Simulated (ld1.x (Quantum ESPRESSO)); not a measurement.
Building the TM potential for barium (PBE, scalar-relativistic).

| Property | Result |
| --- | --- |
| Element | Ba |
| Generator | ld1.x (Quantum ESPRESSO) 7.5 |
| Type | norm-conserving Troullier–Martins (Kleinman–Bylander form) |
| Functional | PBE |
| Relativity | scalar-relativistic |
| Frozen core | [Kr] 4d10 |
| Valence charge | 10 |
| Reference configuration | 5s2 5p6 5d0 6s1 6p0 (charge +1) |
| Partial waves | 5p (bound): rc 1.72 bohr; 5d (bound, empty): rc 2.10 bohr; 5s (bound): rc 2.06 bohr |
| Local potential | the s channel |
| Core correction | Bessel-smoothed model core inside 1.85 bohr |

Occupied shells without a wave of their own: 6s. They enter only through the test configuration that unscreens the potential, and ld1.x also counts them in the model core charge.

All-electron outer shells of the reference configuration (PBE, scalar-relativistic, ld1.x):

```csv
shell,level (eV),outermost node (bohr),outermost maximum (bohr)
4d,-95.40,0.32,0.70
5s,-39.34,0.80,1.47
5p,-24.36,0.86,1.67
6s,-7.58,1.95,3.86
5d,-7.07,1.00,2.40
6p,-4.99,2.32,4.83
```

Problem. Does the generator finish with these settings?

Solution. Yes, a potential is produced.

Problem. Estimate the cutoffs (Ry, on a coarse ladder) from which the occupation-weighted sum of valence levels, in a spherical-Bessel basis at the reference potential, stays within 10 and 1 mRy of its value at 400 Ry.

Solution. 40 Ry and 60 Ry.

Problem. What does a ghost test show?

Solution. No extra level below or beside the all-electron valence levels (p, d, s, f tested).

Problem. Tests: 5s2 5p6 5d0 6s2 6p0; 5s2 5p6 5d0 6s0 6p0; 5s2 5p6 5d0 6s1.5 6p0; 5s2 5p6 5d1 6s1 6p0; 5s2 5p6 5d1 6s0 6p0; 5s2 5p6 5d0.5 6s1.5 6p0; 5s1 5p6 5d0 6s2 6p0. Which has the largest error in its energy relative to the reference configuration, and how large is it?

Solution. 5s2 5p6 5d0 6s0 6p0, with -367 meV (all-electron minus pseudo) on +9.98 eV.

ld1.x takes every shell without a wave as core, so the model core holds the 6s electrons as well and exchange and correlation see them twice. This cancels in the reference configuration, but the file is broken for other ones, and its errors say nothing about a proper core correction.

Run time: the run behind this took 1.4 s of wall time on one thread (processor not recorded).
